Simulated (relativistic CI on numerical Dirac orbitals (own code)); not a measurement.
## Ds⁵³⁺: sensitivity of the levels to the model

Base calculation: Dirac-Coulomb-Breit CI, orbitals from a KLI potential per configuration, QED by a radiative potential, unscaled Slater integrals.

Configuration list (outside the closed core [Ar] 3d10): 4s²4p⁶4d¹⁰4f¹¹, 4s²4p⁶4d⁹4f¹², 4s²4p⁶4d¹⁰4f¹⁰5s, 4s²4p⁶4d⁸4f¹³, 4s²4p⁶4d¹⁰4f⁹5s², 4s²4p⁵4d¹⁰4f¹², 4s²4p⁶4d¹⁰4f¹⁰5p, 4s²4p⁶4d¹⁰4f¹⁰5d, 4s²4p⁴4d¹⁰4f¹³, 4s4p⁶4d¹⁰4f¹², 4s²4p⁵4d⁹4f¹³, 4p⁶4d¹⁰4f¹³, 4s4p⁶4d⁹4f¹³, 4s4p⁵4d¹⁰4f¹³, 4s4p⁶4d¹⁰4f¹¹5s, 4p⁶4d¹⁰4f¹²5s. Levels of other configurations are missing.

Variants: (1) P86 correlation estimate; (2) QED terms removed; (3) one mean potential for all configurations. Shifts of the energy above 4s²4p⁶4d¹⁰4f¹¹ ⁴I°15/2, in cm⁻¹, for the lowest level and the first level of each name with at least 55 % of one term (blank where a level changes its place among those of its configuration and J or its character, or is not in the variant):

| Level | Base | Δ(1) | Δ(2) | Δ(3) |
| --- | --- | --- | --- | --- |
| 4s²4p⁶4d¹⁰4f¹¹ ⁴I°15/2 | 0 | 0 | 0 | 0 |
| 4s²4p⁶4d¹⁰4f¹¹ ²D°5/2 | 138092 | +2 | -5 | +207 |
| 4s²4p⁶4d¹⁰4f¹¹ ⁴I°13/2 | 268551 | 0 | -931 | -374 |
| 4s²4p⁶4d¹⁰4f¹¹ ⁴F°7/2 | 329788 | +1 | -923 | -271 |
| 4s²4p⁶4d¹⁰4f¹¹ ⁴G°9/2 | 359933 | +1 | -932 | -238 |
| 4s²4p⁶4d¹⁰4f¹¹ ²P°1/2 | 380969 | +2 | -922 | -192 |
| 4s²4p⁶4d¹⁰4f¹¹ ²I°13/2 | 387764 | +1 | -929 | -212 |
| 4s²4p⁶4d¹⁰4f¹¹ ²L°17/2 | 403855 | 0 | -923 | -200 |
| 4s²4p⁶4d¹⁰4f¹¹ ⁴D°7/2 | 413206 | +1 | -946 | -174 |
| 4s²4p⁶4d¹⁰4f¹¹ ²G°7/2 | 507490 | +2 | -933 | -39 |
| 4s²4p⁶4d¹⁰4f¹¹ ⁴I°11/2 | 562028 | 0 | -1854 | -706 |
| 4s²4p⁶4d¹⁰4f¹¹ ²K°13/2 | 637509 | 0 | -1848 | -607 |
| 4s²4p⁶4d¹⁰4f¹¹ ²L°15/2 | 671494 | 0 | -1854 | -573 |
| 4s²4p⁶4d¹⁰4f¹¹ ⁴D°1/2 | 689619 | +2 | -1860 | -527 |

At this charge energies of transitions that change n are usually good to better than 1 %, and those within a shell (Δn = 0) to a few per cent.

Ionisation energy from the two ground configurations alone: base 3098.36 eV; P86 correlation estimate 3100.78 eV.

LS names give the leading component of a level, which can be under half, so a name can repeat, a term be missing and a line seem to break the LS rules.

Cost: 4 timed runs behind this needed 2.6 to 3.4 s of wall time each, on one thread (processor not recorded).
